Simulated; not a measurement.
A set of 12 reactions (group exchange), with CCSD(T)/CBS values in kJ/mol:

```
                                                                 reaction     ΔE
                                `CCCCCCCBr` + `CCC` → `CCCCCCCCC` + `CBr`   21.3
                              `C=NC(=O)OBCl` + CH₄ → `CC(=O)OBCl` + `C=N`   -4.0
                  `O=CB[TeH]` + `[OH][GeH3]` → `[OH][GeH2][TeH]` + `BC=O`   12.3
`C=C(F)S[SiH3]` + `O[SiH](O)[SiH3]` → `O[SiH](O)[SiH2][SiH3]` + `C=C(F)S`   50.4
       `O=C=N[SiH](F)Cl` + `CC1=C(O)C1` → `O=C=N[SiH2]F` + `OC1=C(CCl)C1`  169.9
            `[CH3][GeH2][TeH]` + `NCCO` → `[CH3][GeH2][CH2]N` + `OC[TeH]`  105.9
             `C=C=[N][AlH2]` + `CC(C)CCl` → `C[CH]([AlH2])CCl` + `C=C=NC`  170.4
                    `N[BH][GeH3]` + `[F][AlH2]` → `[F][AlH][GeH3]` + `BN`  -31.8
        `[SiH3][SiH]1C=N1` + `CC(F)C=N` → `N=C[SiH]1C=N1` + `CC(F)[SiH3]`   26.6
                                     `N=C(O)F` + CH₃OH → `N=C(O)CO` + H–F  -36.4
                            `C=C[SiH](O)I` + `BC` → `CB[SiH](O)I` + `C=C`   17.1
                    `C[SiH2]C(F)Cl` + `[GaH3]` → `C[SiH2][GaH2]` + `FCCl`  -29.1
```

Calculated with an electronic-structure code (gas phase, PBE0-D4/def2-TZVP geometries, no zero-point term in ΔE). CBS: MP2 limit from def2 TZ/QZ plus the TZ coupled-cluster correction, frozen cores. This one scheme is used for every species. DFT in def2-TZVPP. B3LYP here is the variant with VWN-RPA as its local correlation; programs differ in this. def2 core potentials past Kr. For Br, Ga, Ge, I, Te outer-core shells are correlated without core-valence functions, which leaves a few kJ/mol of doubt a bond. Scalar relativity is left out up to krypton. Each species was taken in one conformer, which may not be the lowest.

Q: Give the mean, mean absolute and largest difference (level minus CCSD(T)/CBS, kJ/mol) for: PBE-D4, r2SCAN-D4, PBE0-D4, ωB97X-V, ωB97M-V, B2PLYP, PBE, B3LYP, HF/def2-TZVPP, CCSD/def2-TZVPP, CCSD(T)/def2-TZVPP, MP2/def2-QZVPP, MP2/CBS(def2), CCSD/CBS(def2). (An estimate is asked.)

A: Computed: 
```tsv
level	mean	mean absolute	largest
PBE-D4	-2.9	8.7	16.3
r2SCAN-D4	1.9	4.9	20.7
PBE0-D4	-0.4	6.1	14.3
ωB97X-V	1.7	3.9	17.4
ωB97M-V	1.6	4.4	14.7
B2PLYP	1.4	3.3	15.9
PBE	-2.9	9.4	21.1
B3LYP	0.1	5.2	24.4
HF/def2-TZVPP	6.4	8.8	30.5
CCSD/def2-TZVPP	1.1	2.3	8.5
CCSD(T)/def2-TZVPP	0.6	1.7	5.9
MP2/def2-QZVPP	2.5	3.8	7.8
MP2/CBS(def2)	2.3	4.4	8.4
CCSD/CBS(def2)	0.5	1.5	3.6
```

The largest T1 diagnostic in the set is 0.021, for `BC=O` (customary mark 0.02).

CCSD(T)/CBS is a level of theory with its own doubt, and the functionals carry their triple-zeta basis error, so these figures describe this set and don't rank the functionals.

Wall times of runs on species here (2 to 29 atoms): PBE-D4/def2-TZVPP single point (48 runs), 0.2 to 9.5 s each on 2 to 4 threads, plus one NVIDIA H100 GPU for 2 of the runs; B97M-V/def2-TZVPP single point (37 runs), 0.45 to 18 s each on 2 to 4 threads, plus one NVIDIA H100 GPU for one of the runs; MP2/def2-QZVPP single point (35 runs), 5.5 to 47 s each on 2 to 4 threads, plus one NVIDIA H100 GPU for 2 of the runs; PBE0-D4/def2-TZVP vibrational analysis (36 runs), 1.2 s to 5 min each on 2 to 4 threads, plus one NVIDIA H100 GPU for one of the runs. They ran on various AMD EPYC, Arm Neoverse and Intel Xeon processors (where recorded). Some hosts and some GPUs were shared, and the program was a development build.
